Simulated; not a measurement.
Consider the hydrogenolysis of the Al–N bond: `[NH2][Al]([Cl])[CH2][SiH3]` + H₂ → `[SiH3][CH2][AlH][Cl]` + NH₃.

Isolated molecules relaxed with PBE0-D4/def2-TZVP; ΔE leaves out vibrations. CCSD(T)/CBS is the MP2 limit (def2-TZVPP, def2-QZVPP) plus CCSD(T) − MP2 in def2-TZVPP, frozen cores. This one scheme is used for every species. Functionals use def2-TZVPP. One conformer a species, not always the lowest.

```json
{"species": "`[NH2][Al]([Cl])[CH2][SiH3]`", "r2SCAN-D4 energy (Eh)": "-1089.25546"}
{"species": "H₂", "r2SCAN-D4 energy (Eh)": "-1.17130"}
{"species": "`[SiH3][CH2][AlH][Cl]`", "r2SCAN-D4 energy (Eh)": "-1033.84653"}
{"species": "NH₃", "r2SCAN-D4 energy (Eh)": "-56.54866"}
```

(1) Work out ΔE.

Largest T1 diagnostic among the species: 0.010.

Results:

(1) ΔE = (-1033.84653) + (-56.54866) − (-1089.25546) − (-1.17130) = 0.03157 Eh = +82.9 kJ/mol. CCSD(T)/CBS gives +78.9 kJ/mol.

In def2-TZVPP, CCSD(T) changes the Hartree–Fock value by +16.0 kJ/mol (the triples alone add +3.3 kJ/mol) and MP2 changes it by +23.1 kJ/mol. The D4 term adds +7.7 kJ/mol with B3LYP and +4.4 kJ/mol with PBE0; it sums over pairs of atoms, weighted by their polarisabilities, and B3LYP, whose exchange is more repulsive, gets the larger term.

B3LYP here is the variant with VWN-RPA as its local correlation; programs differ in this.

Wall-clock times of runs on species here (2 to 12 atoms): PBE0-D4/def2-TZVPP single point (4 runs), 0.05 to 8.5 s each; CCSD(T)/def2-TZVPP single point (4 runs), 0.1 s to 6.2 min each. They ran on 2 to 4 threads of various AMD EPYC, Arm Neoverse and Intel Xeon processors (where recorded). Some hosts were shared with other jobs. The program was a development build.
